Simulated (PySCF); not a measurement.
Constitutional and geometric isomers with formula C2H4BN. All species are isolated molecules in the gas phase. One relaxed conformer stands for each flexible species; it need not be the lowest. Strings in code marks are SMILES.

Quantity: electronic energy of isomers of C2H4BN relative to `C=CB=N`, in kcal/mol.

A: `BNC#C`
B: `[H]/N=C\C=B`
C: `[H]/N=C\B=C`
D: `[H]/B=C/N=C`
E: `NC1=CB1`
F: `BC#CN`

Q: Order them by electronic energy of isomers of C2H4BN relative to `C=CB=N` (lowest first) at the level CAM-B3LYP-D3(BJ)/def2-TZVP (PySCF).

A: E (26.5 kcal/mol), A (28.6 kcal/mol), F (40.0 kcal/mol), C (51.9 kcal/mol), B (54.0 kcal/mol), D (66.1 kcal/mol)
